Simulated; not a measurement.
Reactions of H8OSSi3, SMILES `O[Si]([SiH3])([SiH3])S`.

Isolated molecules relaxed with PBE0-D4/def2-TZVP; ΔE leaves out vibrations. CBS: MP2 limit from def2 TZ/QZ plus the TZ coupled-cluster correction, frozen cores. This one scheme is used for every species. For Mg outer-core shells are correlated without core-valence functions, which leaves a few kJ/mol of doubt a bond. One conformer a species, not always the lowest. Close contacts that the SMILES don't draw, and that count in the energies: H···Al 1.98 Å in `[CH3][AlH][SiH2]S[SiH3]`.

| reaction | CCSD(T)/CBS(def2) (kcal/mol) |
| --- | --- |
| `O[Si]([SiH3])([SiH3])S` + `C=NC` → `C=NC[SiH3]` + `O[SiH]([SiH3])S` | 3.4 |
| `O[Si]([SiH3])([SiH3])S` → `[SiH3][SiH2]O[SiH2]S` | -23.9 |
| `O[Si]([SiH3])([SiH3])S` + ethylene → `C=C[Si](O)([SiH3])[SiH3]` + H₂S | 16.0 |
| `O[Si]([SiH3])([SiH3])S` + H₂ → `O[SiH]([SiH3])S` + SiH₄ | -3.7 |
| `O[Si]([SiH3])([SiH3])S` + `[CH3][AlH][SiH2]S` → `[CH3][AlH][SiH2]S[SiH3]` + `O[SiH]([SiH3])S` | ? |
| `O[Si]([SiH3])([SiH3])S` + `C=C[SiH2]O` → `O[SiH2]/C=C/[SiH3]` + `O[SiH]([SiH3])S` | 1.3 |
| `O[Si]([SiH3])([SiH3])S` → `O[SiH](S)[SiH2][SiH3]` | -1.0 |
| `O[Si]([SiH3])([SiH3])S` + `[CH3][Mg][OH]` → `[CH3][Mg][O][SiH3]` + `O[SiH]([SiH3])S` | ? |
| `O[Si]([SiH3])([SiH3])S` + CH₄ → `C[Si](O)([SiH3])S` + SiH₄ | -0.6 |
| `O[Si]([SiH3])([SiH3])S` + `[SiH3]SS` → `[SiH3]SS[SiH3]` + `O[SiH]([SiH3])S` | ? |

Q: Fill in the missing values. (Best estimate.)

A: Computed: `O[Si]([SiH3])([SiH3])S` + `[CH3][AlH][SiH2]S` → `[CH3][AlH][SiH2]S[SiH3]` + `O[SiH]([SiH3])S`: -18.3 kcal/mol; `O[Si]([SiH3])([SiH3])S` + `[CH3][Mg][OH]` → `[CH3][Mg][O][SiH3]` + `O[SiH]([SiH3])S`: -28.8 kcal/mol; `O[Si]([SiH3])([SiH3])S` + `[SiH3]SS` → `[SiH3]SS[SiH3]` + `O[SiH]([SiH3])S`: -13.5 kcal/mol.

Largest T1 diagnostic: 0.013, for `O[Si]([SiH3])([SiH3])S`.

Wall-clock times of runs on species here (2 to 16 atoms): PBE0-D4/def2-TZVP relaxation (21 runs), 0.15 s to 1.7 min each on 2 to 4 threads, plus one NVIDIA H100 GPU for one of the runs; PBE0-D4/def2-TZVP vibrational analysis (16 runs), 0.15 s to 4 min each on 2 to 4 threads, plus one NVIDIA H100 GPU for one of the runs. They ran on various AMD EPYC, Arm Neoverse and Intel Xeon processors (where recorded). Some hosts and some GPUs were shared, and the program was a development build.
